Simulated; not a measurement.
The numbers below are computed, except where a source is named.
Species: Sg IV. Configuration: [Rn] 5f14 6d3 (the NIST ground configuration). Level of theory: Dirac Kohn-Sham, exchange-only B88, spin-unpolarised, spherical densities, finite nucleus; open shells are shared between the two j in proportion to 2j + 1; Fermi nuclear charge, rms radius 5.97 fm (estimated from 0.836 A^(1/3) + 0.57 fm) (a radial shooting solver on a logarithmic mesh with Libxc functionals).

X-ray form factor f0, the Fourier transform of the density (f0(0) = 103):

sin(theta)/lambda (1/angstrom)  f0 (electrons)
0.05                                   102.058
0.1                                     99.418
0.15                                    95.546
0.2                                     90.971
0.25                                    86.134
0.3                                     81.329
0.4                                     72.431
0.5                                     64.831
0.6                                     58.500
0.8                                     48.827
1                                       41.892
1.25                                    35.515
1.5                                     30.526
2                                       22.699

The calculation behind this took 0.27 s of wall time on one thread (processor not recorded).
